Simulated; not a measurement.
The table gives one normalised radial function P(r) = r R(r) of Es in [Rn] 5f11 7s2 (r in bohr). All-electron calculation, scalar-relativistic Kohn-Sham, PBE, spin-polarised, spherical densities, finite nucleus; open shells are filled with parallel spins first (spin-orbit coupling, left out, can overturn this in heavy ions); Fermi nuclear charge, rms radius 5.85 fm (estimated from 0.836 A^(1/3) + 0.57 fm). Program: a radial shooting solver on a logarithmic mesh with Libxc functionals.

r,P
0.001338,0.0046
0.001843,0.0075
0.002538,0.0124
0.003524,0.0203
0.004853,0.0325
0.006683,0.0510
0.009203,0.0772
0.01278,0.1120
0.01759,0.1484
0.02423,0.1722
0.03337,0.1563
0.04632,0.0676
0.06379,-0.0869
0.08784,-0.2229
0.121,-0.1832
0.1679,0.0954
0.2313,0.3261
0.3185,0.1292
0.4386,-0.3523
0.6088,-0.4160
0.8384,0.1842
1.155,0.8026
1.59,0.8910
2.207,0.5601
3.04,0.2236
4.186,0.0546
5.765,0.0071
8.003,0.0004
11.02,0.0000

Which n and l does it have? It may be an empty orbital.

Answer. n = 6, l = 1: the number of nodes gives n - l - 1 = 4, the rise at small r (about r^(l+1), flatter next to the nucleus through relativity) gives l, and the extent must fit the shell. The curve is that of 6p up; the table hardly tells the two spins apart. 6p up: eigenvalue -25.057 eV, 4 radial nodes at r = 0.0539, 0.153, 0.348, 0.774 bohr, <r> = 1.63 bohr, 90 % of the charge inside 2.37 bohr.

Run time: the run behind this took 0.47 s of wall time on one thread (processor not recorded).
